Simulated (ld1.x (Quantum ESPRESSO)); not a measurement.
## Logarithmic derivatives: astatine, TM

```
Element                 : astatine (At)
Generator               : ld1.x (Quantum ESPRESSO) 7.5
Type                    : norm-conserving Troullier–Martins (Kleinman–Bylander form)
Functional              : LDA (PZ)
Relativity              : scalar-relativistic
Frozen core             : [Kr] 4d10 4f14 5s2
Valence charge          : 23
Reference configuration : 5p6 5d10 6s2 6p3.5 (charge +1.5)
Partial waves           : 6s (bound): rc 1.60 bohr; 5p (bound): rc 1.20 bohr; 5d (bound): rc 1.55 bohr
Local potential         : all-electron potential smoothed inside 1.55 bohr (lloc = -1)
Core correction         : Bessel-smoothed model core inside 1.25 bohr
```

Occupied shells without a wave of their own: 6p. They enter only through the test configuration that unscreens the potential, and ld1.x also counts them in the model core charge.

The phase is arctan(r·u′/u) with u = r·R(r), unwrapped; energies in Ry, scanned from -12 to 5 Ry. A pole is an energy at which the radial function vanishes at the test radius. The pseudo phase is shifted by a multiple of π to meet the all-electron one at the reference energy, and phase errors are pseudo minus all-electron; the curves can meet again beyond the range given. Levels narrower than the energy grid can be missing from the lists of poles.

For each channel, where are the poles, and over which energies does the pseudopotential scatter like the atom?

| channel | radius (bohr) | reference energy (Ry) | poles, all-electron | poles, pseudo | unbroken range about the reference energy with phases within 0.05 rad | phase error 1 Ry above the reference energy (rad) |
| --- | --- | --- | --- | --- | --- | --- |
| s | 1.76 | -2.41 | 3.88 | -9.19, 2.98 | -8.9 to 4.0 | -0.005 |
| p | 1.76 | -9.62 | -9.35 | -9.35, 3.58 | below -3.2 | -0.001 |
| d | 1.76 | -3.94 | -2.97 | -2.97 | the whole range | +0.000 |

Note: ghost state, extra bound levels that the all-electron valence spectrum of the same l lacks: s at -125.6 eV. A true bound ghost makes a file unfit for plane-wave use. The potential misses its own reference levels by up to 2.1 eV, so it is not fit for use. ld1.x takes every shell without a wave as core, so the model core holds the 6p electrons as well and exchange and correlation see them twice. This cancels in the reference configuration, but the file is broken for other ones, and its errors say nothing about a proper core correction.

Phases in the d channel:

| E (Ry) | all-electron | pseudo |
| --- | --- | --- |
| -12.00 | 1.382 | 1.382 |
| -11.52 | 1.376 | 1.376 |
| -11.04 | 1.370 | 1.370 |
| -10.56 | 1.363 | 1.363 |
| -10.08 | 1.355 | 1.355 |
| -9.60 | 1.346 | 1.346 |
| -9.12 | 1.336 | 1.336 |
| -8.64 | 1.323 | 1.323 |
| -8.16 | 1.309 | 1.309 |
| -7.68 | 1.290 | 1.290 |
| -7.20 | 1.267 | 1.267 |
| -6.72 | 1.235 | 1.235 |
| -6.24 | 1.188 | 1.188 |
| -5.76 | 1.111 | 1.111 |
| -5.28 | 0.957 | 0.957 |
| -4.80 | 0.529 | 0.529 |
| -4.32 | -0.633 | -0.633 |
| -3.84 | -1.280 | -1.280 |
| -3.36 | -1.488 | -1.488 |
| -2.88 | -1.586 | -1.586 |
| -2.40 | -1.646 | -1.646 |
| -1.92 | -1.690 | -1.690 |
| -1.44 | -1.726 | -1.726 |
| -0.96 | -1.759 | -1.758 |
| -0.48 | -1.790 | -1.790 |
| 0.00 | -1.824 | -1.824 |
| 0.48 | -1.861 | -1.860 |
| 0.96 | -1.903 | -1.903 |
| 1.44 | -1.955 | -1.955 |
| 1.92 | -2.022 | -2.022 |
| 2.40 | -2.112 | -2.113 |
| 2.88 | -2.242 | -2.243 |
| 3.36 | -2.437 | -2.440 |
| 3.84 | -2.737 | -2.745 |
| 4.32 | -3.155 | -3.168 |
| 4.80 | -3.589 | -3.603 |

The calculation behind this took 2.9 s of wall time on one thread (processor not recorded).
